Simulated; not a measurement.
Input (B3LYP-D3(BJ)/def2-TZVP):

Input:
```yaml
crystal:
  periodic: [false, false, false]
  atoms:
    - {symbol: Si, position_ang: [0.04667979, -0.05211900, -1.17030173]}
    - {symbol: Br, position_ang: [-0.09294417, 0.01168302, 1.16769695]}
basis:
  gaussian:
    orbitals: def2-TZVP
hamiltonian:
  xc: b3lyp
  dispersion: d3bj
magnetization: {spin_polarized: true, initial_magnetization: 1}
relax: {f_tol: 0.002, max_steps: 150}
```

Output:

```
Functional definition: B3LYP
integrals: 0.03 GiB planned
579 factors; integrals over basis functions are off by at most 3.7e-4 eV
mean field: 0.38 GiB planned
mean field evaluation 1: about -77924.1195 eV, gradient 6.8e0 eV
mean field evaluation 2: about -77923.8110 eV, gradient 9.5e0 eV
mean field evaluation 4: about -77924.4462 eV, gradient 3.7e-1 eV
mean field evaluation 8: about -77924.4770 eV, gradient 3.4e-2 eV
mean field evaluation 16: about -77924.4770 eV, gradient 2.5e-5 eV
mean field -77924.47701732 eV, -2863.6717112788 hartree, gradient 2.5e-5 eV, S^2 0.755156; 1 other end points of the search recorded, 0 dependent functions left out
the calculation of the forces begins
reference -77924.47720091 eV, -2863.6717180257 hartree; 25, 24 occupied and 60, 61 virtual orbitals, 579 factors
relax step   1: F+E_penalty+E_count = -77924.56441907 eV  Δ(F+E_penalty+E_count) = +0.000e0 eV  max|allowed force component| = 9.269e-1 eV/Å  Δτ_max = 0.0000 Å  (52 SCF iters, accepted)
these checks for a lower state are left out or cut short: starts, cluster_reference, orbital_swaps, neighbouring_geometries, increment
integrals: 0.03 GiB planned
579 factors; integrals over basis functions are off by at most 3.9e-4 eV
mean field: 0.38 GiB planned
mean field evaluation 32: about -77924.5210 eV, gradient 1.3e-3 eV
mean field -77924.52100972 eV, -2863.6733279697 hartree, gradient 1.6e-5 eV, S^2 0.755189; 0 other end points of the search recorded, 0 dependent functions left out
the calculation of the forces begins
reference -77924.52119277 eV, -2863.6733346967 hartree; 25, 24 occupied and 60, 61 virtual orbitals, 579 factors
relax step   2: F+E_penalty+E_count = -77924.60874973 eV  Δ(F+E_penalty+E_count) = -4.433e-2 eV  max|allowed force component| = 1.122e-1 eV/Å  Δτ_max = 0.0407 Å  (36 SCF iters, accepted)
these checks for a lower state are left out or cut short: starts, cluster_reference, orbital_swaps, neighbouring_geometries, increment
integrals: 0.03 GiB planned
579 factors; integrals over basis functions are off by at most 3.9e-4 eV
mean field: 0.38 GiB planned
mean field -77924.52149646 eV, -2863.6733458572 hartree, gradient 2.1e-5 eV, S^2 0.755194; 0 other end points of the search recorded, 0 dependent functions left out
the calculation of the forces begins
reference -77924.52167944 eV, -2863.6733525814 hartree; 25, 24 occupied and 60, 61 virtual orbitals, 579 factors
relax step   3: F+E_penalty+E_count = -77924.60927343 eV  Δ(F+E_penalty+E_count) = -5.237e-4 eV  max|allowed force component| = 6.994e-3 eV/Å  Δτ_max = 0.0049 Å  (29 SCF iters, accepted)
these checks for a lower state are left out or cut short: starts, cluster_reference, orbital_swaps, neighbouring_geometries, increment
integrals: 0.03 GiB planned
579 factors; integrals over basis functions are off by at most 3.9e-4 eV
mean field: 0.38 GiB planned
mean field -77924.52150093 eV, -2863.6733460213 hartree, gradient 7.7e-5 eV, S^2 0.755193; 0 other end points of the search recorded, 0 dependent functions left out
the calculation of the forces begins
reference -77924.52168391 eV, -2863.6733527458 hartree; 25, 24 occupied and 60, 61 virtual orbitals, 579 factors
relax step   4: F+E_penalty+E_count = -77924.60927403 eV  Δ(F+E_penalty+E_count) = -6.018e-7 eV  max|allowed force component| = 5.846e-3 eV/Å  Δτ_max = 0.0005 Å  (25 SCF iters, accepted)
these checks for a lower state are left out or cut short: starts, cluster_reference, orbital_swaps, neighbouring_geometries, increment
integrals: 0.03 GiB planned
579 factors; integrals over basis functions are off by at most 3.9e-4 eV
mean field: 0.38 GiB planned
mean field -77924.52150055 eV, -2863.6733460074 hartree, gradient 4.3e-5 eV, S^2 0.755193; 0 other end points of the search recorded, 0 dependent functions left out
the calculation of the forces begins
reference -77924.52168353 eV, -2863.6733527318 hartree; 25, 24 occupied and 60, 61 virtual orbitals, 579 factors
relax step   5: F+E_penalty+E_count = -77924.60927541 eV  Δ(F+E_penalty+E_count) = -1.385e-6 eV  max|allowed force component| = 1.521e-5 eV/Å  Δτ_max = 0.0002 Å  (24 SCF iters, accepted)
integrals: 0.03 GiB planned
579 factors; integrals over basis functions are off by at most 3.9e-4 eV
mean field: 0.38 GiB planned
mean field evaluation 64: about -77924.5215 eV, gradient 9.5e-3 eV
mean field -77924.52150055 eV, -2863.6733460074 hartree, gradient 4.3e-5 eV, S^2 0.755193; 2 other end points of the search recorded, 0 dependent functions left out
the calculation of the forces begins
reference -77924.52168353 eV, -2863.6733527318 hartree; 25, 24 occupied and 60, 61 virtual orbitals, 579 factors
Total energy: -77924.60945839 eV, -2863.6765783986 hartree
Atom 0 at     0.043977    -0.050884    -1.125047 Å, force     0.000001    -0.000000    -0.000015 eV/Å
Atom 1 at    -0.090242     0.010448     1.122442 Å, force    -0.000001     0.000000     0.000015 eV/Å
Dipole moment:     0.011860    -0.005420    -0.198597 e Å
```
